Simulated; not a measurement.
Reactions of C₅H₉N, SMILES `CCCCC#N`.

Calculated with an electronic-structure code (gas phase, PBE0-D4/def2-TZVP geometries, no zero-point term in ΔE). CBS: MP2 limit from def2 TZ/QZ plus the TZ coupled-cluster correction, frozen cores. This one scheme is used for every species. DFT in def2-TZVPP. B3LYP here is the variant with VWN-RPA as its local correlation; programs differ in this. Each species was taken in one conformer, which may not be the lowest.

```tsv
reaction	B3LYP-D4 (eV)	CCSD(T)/CBS(def2) (eV)
`CCCCC#N` + `OBO` → `N#COBO` + `CCCC`	0.91	1.04
`CCCCC#N` + `N=C=CO` → `CCN=C=CO` + `CCC#N`	0.08	0.15
`CCCCC#N` + `CC(C)C` → `CCCCC(C)C` + acetonitrile	0.03	0.02
`CCCCC#N` + H₂S → `CCCCS` + `C#N`	0.51	0.46
`CCCCC#N` + CH₃SH → `CCCCSC` + `C#N`	0.41	0.36
`CCCCC#N` + acetonitrile → `N#CCCCCC#N` + CH₄	-0.06	-0.07
`CCCCC#N` + `CBO` → `CCBO` + `CCCC#N`	0.16	0.16
`CCCCC#N` + `BO` → `BOC#N` + `CCCC`	0.98	1.09
`CCCCC#N` + `CCCO` → `CCCOC` + `CCCC#N`	0.34	0.43
`CCCCC#N` + `O[Si](O)(O)S` → `CCS[Si](O)(O)O` + `CCC#N`	0.05	0.11
```

Largest T1 diagnostic: 0.016, for `BOC#N`.

Wall times of runs on species here: PBE0-D4/def2-TZVP vibrational analysis (21 runs), 1.7 s to 4.7 min each. They ran on 2 to 4 threads of various AMD EPYC, Arm Neoverse and Intel Xeon processors (where recorded), plus one NVIDIA H100 GPU for 2 of the runs. Some shared hosts and GPUs; development build.
